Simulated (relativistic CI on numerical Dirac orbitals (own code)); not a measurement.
**Electric-dipole lines of Cn¹²⁺**

Method of calculation: Dirac-Coulomb-Breit CI, orbitals from a KLI potential per configuration, model QED (radiative potential, 1s self-energy scaled to tabulated hydrogen-like ionisation energies up to Z = 110 and extrapolated), unscaled Slater integrals (own radial code, finite nucleus).

Configuration list (outside the closed core [Xe] 4f14 5d10): 5f14 6s2 6p6, 5f14 6s2 6p5 6d, 5f14 6s2 6p5 6f, 5f13 6s2 6p6 6d, 5f14 6s 6p6 6d, 5f14 6s2 6p5 7s, 5f13 6s2 6p6 5g, 5f13 6s2 6p6 7s, 5f14 6s2 6p5 6g, 5f14 6s2 6p5 7p, 5f14 6s 6p6 6f, 5f13 6s2 6p6 7p, 5f13 6s2 6p6 6f, 5f14 6s2 6p5 5g, 5f14 6s2 6p5 7d, 5f14 6s 6p6 6g, 5f14 6s2 6p5 8s, 5f14 6p6 6d2, 5f14 6p5 6d3, 5f14 6p5 6d2 6f, 5f13 6p6 6d3, 5f14 6p5 6d2 7s, 5f13 6p6 5g 6d2. Double excitations out of closed p, d and f shells are left out; levels of such configurations are missing from the list, as are those of other unlisted configurations, and high levels can miss mixing partners. Some configurations lack a partner that the ground configuration has and come out too high, among them 5f13 6s2 6p6 7s, 5f14 6s2 6p5 6g, 5f14 6s2 6p5 7p, 5f13 6s2 6p6 7p, 5f13 6s2 6p6 6f.

| λ vac (Å) | Lower | Upper | A (s⁻¹) | log gf | S velocity/length |
| --- | --- | --- | --- | --- | --- |
| 63.474 | 5f14 6s2 6p6 1S_0 [1] | 5f13 6s2 6p6 5g 1P°_1 [169] | 1.07e+13 | 1.29 | 0.57 |
| 67.544 | 5f14 6s2 6p6 1S_0 [1] | 5f14 6s2 6p5 7d 3D°_1 [159] | 9.72e+11 | 0.30 | 0.60 |
| 114.39 | 5f14 6s2 6p6 1S_0 [1] | 5f14 6s2 6p5 6d 3D°_1 [35] | 6.10e+11 | 0.55 | 0.54 |
| 124.87 | 5f14 6s2 6p5 6d 1D°_2 [7] | 5f14 6s 6p6 6d 1D_2 [116] | 2.21e+11 | 0.41 | 0.82 |
| 125.35 | 5f14 6s2 6p5 6d 3P°_1 [3] | 5f14 6s 6p6 6d 3D_1 [102] | 2.27e+11 | 0.21 | 0.78 |
| 126.45 | 5f14 6s2 6p5 6d 3F°_4 [6] | 5f14 6s 6p6 6d 3D_3 [115] | 2.77e+11 | 0.67 | 0.94 |
| 126.93 | 5f14 6s2 6p5 6d 3F°_3 [4] | 5f14 6s 6p6 6d 3D_2 [103] | 3.50e+11 | 0.63 | 0.90 |
| 127.57 | 5f14 6s2 6p5 6d 3D°_2 [5] | 5f14 6s 6p6 6d 3D_2 [103] | 1.43e+11 | 0.24 | 0.82 |
| 130.31 | 5f14 6s2 6p5 6d 3D°_3 [8] | 5f14 6s 6p6 6d 3D_3 [115] | 1.31e+11 | 0.37 | 0.85 |
| 135.49 | 5f14 6s2 6p6 1S_0 [1] | 5f13 6s2 6p6 6d 1P°_1 [25] | 2.35e+11 | 0.29 | 0.58 |
| 157.11 | 5f14 6s2 6p6 1S_0 [1] | 5f14 6s2 6p5 7s 1P°_1 [11] | 1.25e+11 | 0.14 | 0.67 |
| 192.23 | 5f13 6s2 6p6 6d 3P°_2 [12] | 5f13 6s2 6p6 6f 3P_2 [84] | 1.01e+11 | 0.45 | 0.90 |
| 192.85 | 5f14 6s2 6p6 1S_0 [1] | 5f14 6s2 6p5 6d 1P°_1 [9] | 1.74e+11 | 0.46 | 0.34 |
| 193.97 | 5f13 6s2 6p6 6d 3H°_4 [19] | 5f13 6s2 6p6 6f 3I_5 [105] | 1.47e+11 | 0.96 | 0.91 |
| 194.72 | 5f13 6s2 6p6 6d 3F°_3 [14] | 5f13 6s2 6p6 6f 3G_4 [90] | 7.52e+10 | 0.58 | 0.91 |
| 194.78 | 5f13 6s2 6p6 6d 3H°_5 [13] | 5f13 6s2 6p6 6f 3I_6 [85] | 1.75e+11 | 1.11 | 0.91 |
| 194.98 | 5f13 6s2 6p6 6d 3P°_2 [12] | 5f13 6s2 6p6 6f 3S_1 [82] | 1.62e+11 | 0.44 | 0.89 |
| 195.19 | 5f14 6s2 6p5 6d 3F°_2 [34] | 5f14 6s2 6p5 6f 3G_3 [145] | 1.64e+11 | 0.82 | 0.95 |
| 195.97 | 5f13 6s2 6p6 6d 3F°_3 [14] | 5f13 6s2 6p6 6f 3D_3 [87] | 9.92e+10 | 0.60 | 0.93 |
| 196.04 | 5f13 6s2 6p6 6d 3G°_4 [15] | 5f13 6s2 6p6 6f 3H_5 [91] | 1.21e+11 | 0.88 | 0.92 |
| 196.14 | 5f13 6s2 6p6 6d 3G°_4 [15] | 5f13 6s2 6p6 6f 3G_4 [90] | 8.47e+10 | 0.64 | 0.94 |
| 196.60 | 5f13 6s2 6p6 6d 3G°_3 [24] | 5f13 6s2 6p6 6f 3H_4 [111] | 1.22e+11 | 0.80 | 0.93 |
| 196.92 | 5f14 6s2 6p5 6d 3P°_1 [3] | 5f14 6s2 6p5 6f 3D_2 [45] | 8.65e+10 | 0.40 | 0.88 |
| 198.49 | 5f14 6s2 6p5 6d 3D°_2 [5] | 5f14 6s2 6p5 6f 3F_3 [48] | 9.24e+10 | 0.58 | 0.92 |
| 199.30 | 5f14 6s2 6p5 6d 3F°_3 [4] | 5f14 6s2 6p5 6f 3G_4 [46] | 1.59e+11 | 0.93 | 0.97 |
| 209.32 | 5f14 6s2 6p5 6d 3P°_2 [40] | 5f14 6s2 6p5 6f 3D_3 [152] | 1.80e+11 | 0.92 | 0.83 |
| 210.01 | 5f13 6s2 6p6 6d 3H°_6 [17] | 5f13 6s2 6p6 6f 3I_7 [88] | 1.62e+11 | 1.21 | 0.89 |
| 210.69 | 5f13 6s2 6p6 6d 3H°_5 [30] | 5f13 6s2 6p6 6f 3I_6 [109] | 1.61e+11 | 1.14 | 0.90 |
| 211.49 | 5f13 6s2 6p6 6d 3D°_3 [20] | 5f13 6s2 6p6 6f 3F_4 [96] | 6.33e+10 | 0.58 | 0.91 |
| 211.57 | 5f13 6s2 6p6 6d 3F°_3 [32] | 5f13 6s2 6p6 6f 3G_4 [113] | 1.15e+11 | 0.84 | 0.91 |
| 212.12 | 5f13 6s2 6p6 6d 3F°_4 [22] | 5f13 6s2 6p6 6f 3G_5 [95] | 8.95e+10 | 0.82 | 0.91 |
| 212.23 | 5f14 6s2 6p5 6d 3F°_4 [6] | 5f14 6s2 6p5 6f 3G_5 [47] | 1.55e+11 | 1.06 | 0.95 |
| 212.34 | 5f13 6s2 6p6 6d 3G°_4 [33] | 5f13 6s2 6p6 6f 3H_5 [114] | 1.30e+11 | 0.98 | 0.91 |
| 212.45 | 5f14 6s2 6p5 6d 1D°_2 [7] | 5f14 6s2 6p5 6f 1F_3 [51] | 1.06e+11 | 0.70 | 0.89 |
| 212.56 | 5f13 6s2 6p6 6d 3G°_5 [23] | 5f13 6s2 6p6 6f 3H_6 [97] | 1.26e+11 | 1.05 | 0.91 |
| 213.23 | 5f14 6s2 6p5 6d 3F°_3 [41] | 5f14 6s2 6p5 6f 3G_4 [150] | 1.49e+11 | 0.96 | 0.94 |
| 216.97 | 5f14 6s2 6p5 6d 3D°_3 [8] | 5f14 6s2 6p5 6f 3F_4 [52] | 1.34e+11 | 0.93 | 0.92 |
| 230.59 | 5f13 6s2 6p6 6d 3H°_6 [17] | 5f13 6s2 6p6 7p 3G_5 [78] | 4.33e+10 | 0.58 | 0.88 |
| 234.25 | 5f14 6s2 6p5 6d 3F°_4 [6] | 5f14 6s2 6p5 7p 3D_3 [38] | 4.60e+10 | 0.42 | 0.85 |
| 234.46 | 5f14 6s2 6p5 6d 1P°_1 [9] | 5f14 6s2 6p5 6f 1D_2 [53] | 9.13e+10 | 0.58 | 1.00 |
| 287.28 | 5f13 6s2 6p6 6d 3H°_5 [13] | 5f13 6s2 6p6 7p 3G_4 [55] | 3.27e+10 | 0.56 | 0.86 |
| 299.04 | 5f14 6s2 6p5 6d 3F°_3 [4] | 5f14 6s2 6p5 7p 3D_2 [29] | 3.34e+10 | 0.35 | 0.80 |
| 386.17 | 5f13 6s2 6p6 7s 3F°_4 [36] | 5f13 6s2 6p6 7p 3G_5 [78] | 2.99e+10 | 0.87 | 0.99 |
| 387.70 | 5f14 6s2 6p5 7s 3P°_2 [10] | 5f14 6s2 6p5 7p 3D_3 [38] | 2.88e+10 | 0.66 | 0.95 |
| 505.76 | 5f14 6s2 6p5 7p 3D_3 [38] | 5f14 6s2 6p5 7d 3F°_4 [72] | 2.47e+10 | 0.93 | 0.94 |

Terms are leading LS components. Brackets give the number of a level in order of energy, since labels repeat. The list gives strong lines, with weight on those to low levels, among the lowest 177 of 2170 levels, so that lines to higher ones, which can be the strongest, are missing. Levels whose partners in the same complex of configurations lie outside the list can be far off, and so can their lines. Rates are taken at the computed energies, electric ones in the length gauge. A velocity-to-length ratio far from 1 marks an uncertain rate.

At this charge transitions that keep the count of f electrons are usually good to a few per cent. Levels and lines within the n = 5 or 6 shells can be off by up to 10 % or somewhat more, and those that change n by about 2 %, since core polarisation is missing. Levels that differ in their count of f electrons can be misplaced by several ten thousand cm⁻¹, since the correlation energy of f electrons is missing or only estimated; rates across such gaps can be off by orders of magnitude.

LS names give the leading component of a level, which can be under half, so a name can repeat, a term be missing and a line seem to break the LS rules.

The run behind this took 3.7 s on one thread of Arm Neoverse V2. The host was shared with other jobs.
